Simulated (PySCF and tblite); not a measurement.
C₆H₉N, numbered as in [N:1]#[C:2][CH:3]1[CH2:4][CH2:5][CH2:6][CH2:7]1.

Free energies: B3LYP-D3(BJ)/def2-TZVP (IEF-PCM, chloroform) on PBE0-D3(BJ)/def2-SVP structures plus GFN2-xTB thermal terms, symmetry and mirror images included. Conformers within 3 kcal/mol (GFN2-xTB free energy) were kept, 8 at most. GIAO shieldings: wB97X-D/pcSseg-1 (IEF-PCM, chloroform). Shifts are against TMS (¹H), TMS (¹³C), NH3 (¹⁵N) at the same level. Programs: PySCF with density fitting and tblite.

The 5-ring runs over atoms 3–4–5–6–7. Of a mirror pair one member is shown.

```json
{"conformer": "1", "shape": "5-ring twist (ring torsions -34, 44, -36, 15, 12°)", "weight %": "100.0", "dipole D": "5.36"}
```

**Question.** How do the computed shifts compare with measured ones?

**Answer.** 
```csv
nucleus,signal,leading conformer,average,measured,medium
¹³C,C3,26.4,26.4,27,not stated per compound (mostly CDCl3 or CCl4)
¹³C,C4/C7,35.0,35.0,30.5,not stated per compound (mostly CDCl3 or CCl4)
¹³C,C5/C6,30.2,30.2,24.2,not stated per compound (mostly CDCl3 or CCl4)
```

Measured values: Pretsch, Buehlmann, Badertscher, Structure Determination of Organic Compounds, 4th ed. (2009). Mean difference for ¹³C: 3.30 ppm, scatter 2.82 ppm. The computed shifts are unscaled and lack vibrational corrections.


¹⁵N shifts are against a computed isolated NH3 molecule, about 20 ppm from the liquid.

Run time: the calculation behind this (16 atoms in its input) needed 75 s of wall time on one thread of Arm Neoverse V1. The host was shared with other jobs.
